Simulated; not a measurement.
H4F2GaNO (SMILES N.[OH][Ga]([F])[F]), singlet, at a GFN2-xTB geometry (such geometries of metal compounds can be far from the true shape); CAM-B3LYP/pcseg-0.

Input for the program:
Input:
```yaml
crystal:
  periodic: [false, false, false]
  atoms:
    - {symbol: Ga, position_ang: [-0.14780787, 0.04875302, 0.14018101]}
    - {symbol: F, position_ang: [0.11832420, 1.77164986, 0.14014475]}
    - {symbol: F, position_ang: [0.51624682, -0.81343056, 1.50367946]}
    - {symbol: O, position_ang: [-1.54839818, -0.59129730, -0.65557762]}
    - {symbol: H, position_ang: [-2.40231716, -0.64302335, -0.23325591]}
    - {symbol: N, position_ang: [1.29608081, -0.45130077, -1.29338381]}
    - {symbol: H, position_ang: [1.88043169, -1.21866567, -0.96545575]}
    - {symbol: H, position_ang: [1.88830294, 0.35285387, -1.49630891]}
    - {symbol: H, position_ang: [0.81910702, -0.73699855, -2.14670126]}
basis:
  gaussian:
    orbitals: pcseg-0.json
hamiltonian:
  xc: cam_b3lyp
```
The basis file holds pcseg-0 in the JSON format of the Basis Set Exchange.

The log (banner, timings and long lists left out):

```
Functional definition: CAM-B3LYP
705 factors; integrals over basis functions are off by at most 3.2e-4 eV
279 factors; integrals over basis functions are off by at most 5.0e-6 eV
mean field evaluation 1: about -61320.4781 eV, gradient 7.2e1 eV
mean field evaluation 2: about -61318.7853 eV, gradient 8.2e1 eV
mean field evaluation 4: about -61328.5213 eV, gradient 2.5e0 eV
mean field evaluation 8: about -61328.6308 eV, gradient 1.7e-1 eV
mean field evaluation 16: about -61328.6309 eV, gradient 1.2e-5 eV
mean field -61328.63086879 eV, -2253.7856143888 hartree, gradient 1.2e-5 eV, S^2 0.000000; 0 other end points of the search recorded, 0 dependent functions left out
reference -61328.63096874 eV, -2253.7856180622 hartree; 34, 34 occupied and 32, 32 virtual orbitals, 705 factors
Total energy: -61328.63096874 eV, -2253.7856180622 hartree
```
